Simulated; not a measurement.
The numbers below are computed, except where a source is named.
The gallium ion Ga4+, 27 electrons, occupied as [Ar] 3d9 (the NIST ground configuration).

Code: a radial shooting solver on a logarithmic mesh with Libxc functionals. Model: scalar-relativistic Kohn-Sham, PBE, spin-polarised, spherical densities, finite nucleus; open shells are filled with parallel spins first; Fermi nuclear charge, rms radius 3.9973 fm.

Energy parts (hartree):
total: -1939.45697
kinetic: 1972.56342
electron-nucleus: -4616.20524
Hartree: 778.06405
exchange-correlation: -73.87919

Orbitals (lengths in bohr, moments of r in powers of bohr; <r^-3> diverges for s and p1/2):
\begin{tabular}{lrrr}
orbital & occ. & eigenvalue (hartree) & <r^-3> \\ \hline
1s up & 1 & -378.1312 & - \\
1s down & 1 & -378.1312 & - \\
2s up & 1 & -48.59258 & - \\
2s down & 1 & -48.56470 & - \\
2p up & 3 & -42.58173 & 890.4 \\
2p down & 3 & -42.56088 & 891.1 \\
3s up & 1 & -7.59616 & - \\
3s down & 1 & -7.54699 & - \\
3p up & 3 & -5.77584 & 120.5 \\
3p down & 3 & -5.72742 & 120.0 \\
3d up & 5 & -2.80517 & 12.86 \\
3d down & 4 & -2.75772 & 12.76 \\
\end{tabular}

The highest occupied level is 3d down at -75.041 eV. The electron density at the nucleus is 2.854e+04 e/bohr^3 (large components only). The density falls to 0.001 e/bohr^3 at r = 2.38 bohr. The spin density at the nucleus is -0.4106 e/bohr^3 (1s -0.0204, 2s -0.9922, 3s 0.6020). For comparison, the ionisation energy in NIST's Atomic Spectra Database is 86.0 eV (semi-empirical). In exact Kohn-Sham theory the highest level is minus the ionisation energy, but local and semilocal functionals leave it too shallow, through self-interaction and a potential that decays too fast; potentials with the right tail come closer.

The run behind this took 0.13 s of wall time on one thread (processor not recorded).
